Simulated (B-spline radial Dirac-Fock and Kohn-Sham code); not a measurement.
## How the binding energies of Hs¹³⁺ add up

System: the Hs¹³⁺ ion in the configuration [Rn] 5f9 (tabulated as the ground configuration, which this calculation does not bear out); nuclear rms radius 5.9666 fm (A = 269).

Calculated with an atomic code on a B-spline grid, using multi-electron Dirac-Fock with separately optimised hole states, Breit and Lamb-shift corrections added in first order. Electron correlation is not included. Energies are counted from the vacuum level.

All terms are in eV, carry their sign (relaxation lowers the binding energy) and add up to the binding energy; ⟨r⟩ is the mean radius of the orbital in the initial state.

```
subshell  −ε (Koopmans)  relaxation    Breit      QED  binding energy  ⟨r⟩ (bohr)
      1s       174734.4     -118.53  -858.17  -460.69        173297.0       0.011
      2s        35305.4      -67.97  -117.38   -85.48         35034.6       0.043
   2p1/2        34262.5      -75.55  -195.57   -15.19         33976.2       0.034
   2p3/2        25425.1      -64.80   -87.99   -12.60         25259.7       0.047
      3s         9649.7      -37.24   -25.04   -19.55          9567.8       0.114
   3p1/2         9161.3      -39.42   -41.68    -4.01          9076.2       0.106
   3p3/2         7026.4      -33.64   -17.59    -3.67          6971.5       0.128
   3d3/2         6279.2      -38.05   -17.01     1.16          6225.3       0.110
   3d5/2         5900.2      -36.35   -11.35     0.31          5852.8       0.116
      4s         2930.1      -16.52    -6.41    -5.47          2901.7       0.244
   4p1/2         2695.9      -16.95   -10.75    -0.98          2667.2       0.241
   4p3/2         2090.1      -14.02    -3.84    -0.94          2071.3       0.281
   4d3/2         1726.7      -14.67    -3.30     0.37          1709.1       0.273
   4d5/2         1624.5      -13.90    -1.84     0.15          1609.0       0.284
   4f5/2         1147.6      -15.50    -0.57     0.42          1131.9       0.265
   4f7/2         1118.4      -15.07     0.09     0.31          1103.7       0.270
      5s          932.2       -5.66    -1.69    -1.55           923.3       0.488
   5p1/2          827.5       -5.50    -2.79    -0.23           819.0       0.498
   5p3/2          658.0       -4.11    -0.83    -0.22           652.8       0.575
   5d3/2          501.4       -3.72    -0.59     0.13           497.2       0.611
   5d5/2          475.7       -3.39    -0.24     0.07           472.1       0.634
      5f          290.7       -2.52     0.16     0.10           288.4       0.734
      6s          340.8       -0.91    -0.45    -0.43           339.0       0.961
   6p1/2          297.9       -0.87    -0.71    -0.06           296.3       1.007
   6p3/2          252.6       -0.53    -0.20    -0.05           251.8       1.155
```

For the deepest level, K (1s), the Breit terms make up -0.495 % of the binding energy, QED -0.266 % and orbital relaxation -0.068 %.

Spin-orbit splittings: 2p 8716.4 eV, 3p 2104.7 eV, 3d 372.6 eV, 4p 595.9 eV, 4d 100.1 eV, 4f 28.23 eV, 5p 166.2 eV, 5d 25.07 eV.

Going to the tabulated ground configuration of the next ion removes an electron from O6,7 (5f), computed at 288.4 eV. NIST lists 285 ± 3 eV as the ionisation energy of this species (theoretical), -3.40 eV from the computed value. Where a p, d or f shell is open in either ion the computed value averages over both j values and all terms, while the table refers to the lowest levels; that difference holds spin-orbit splitting (largest in heavy or highly charged ions), term energies where several electrons share open shells, and correlation, and it can reach 10 % or more.
